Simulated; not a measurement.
Consider the isomerisation: `C[CH]1C[NH][GaH]1` → `C=CN[CH2][GaH2]`.

Gas-phase electronic energies from the program, PBE0-D4/def2-TZVP geometries. CCSD(T)/CBS is the MP2 limit (def2-TZVPP, def2-QZVPP) plus CCSD(T) − MP2 in def2-TZVPP, frozen cores. Functionals use def2-TZVPP. B3LYP here is the variant with VWN-RPA as its local correlation; programs differ in this. For Ga outer-core shells are correlated without core-valence functions, which leaves a few kJ/mol of doubt a bond. Scalar relativity is left out up to krypton. Each species was taken in one conformer, which may not be the lowest.

```tsv
level	ΔE (kJ/mol)	difference from CCSD(T)/CBS
PBE-D4	47.1	-16.3
r2SCAN-D4	43.9	-19.5
PBE0-D4	52.3	-11.1
B3LYP-D4	45.1	-18.3
ωB97X-V	56.9	-6.5
ωB97M-V	51.3	-12.1
B2PLYP	53.9	-9.5
PBE	49.0	-14.4
r2SCAN	44.3	-19.1
PBE0	53.8	-9.6
B3LYP	48.2	-15.2
HF/def2-TZVPP	51.3	-12.1
MP2/def2-TZVPP	64.7	1.3
SCS-MP2/def2-TZVPP	65.4	2.0
CCSD/def2-TZVPP	61.8	-1.6
CCSD(T)/def2-TZVPP	58.4	-5.0
HF/def2-QZVPP	52.1	-11.3
MP2/def2-QZVPP	67.9	4.5
SCS-MP2/def2-QZVPP	68.3	4.9
HF/CBS(def2)	52.2	-11.2
MP2/CBS(def2)	69.7	6.3
CCSD/CBS(def2)	66.8	3.4
CCSD(T)/CBS	63.4	0
```

Largest T1 diagnostic among the species: 0.015.

The D4 term adds −3.1 kJ/mol with B3LYP and −1.5 kJ/mol with PBE0; it sums over pairs of atoms, weighted by their polarisabilities, and B3LYP, whose exchange is more repulsive, gets the larger term. In def2-TZVPP, CCSD(T) changes the Hartree–Fock value by +7.1 kJ/mol (the triples alone add −3.4 kJ/mol) and MP2 changes it by +13.4 kJ/mol.

CCSD(T)/CBS has its own doubt, a few kJ/mol and more with outer-core shells, so smaller differences from it don't rank the levels.

Wall-clock times of runs on species here (13 atoms): PBE-D4/def2-TZVPP single point (2 runs), 2.5 to 3 s each; r2SCAN-D4/def2-TZVPP single point (2 runs), 3.5 to 4.9 s each; CCSD(T)/def2-TZVPP single point (2 runs), 5.5 to 6.5 s each; PBE0-D4/def2-TZVP relaxation (2 runs), 13 to 21 s each. They ran on one NVIDIA H100 GPU, with 2 threads of AMD EPYC 7R13. The hosts and some GPUs were shared with other jobs. The program was a development build.
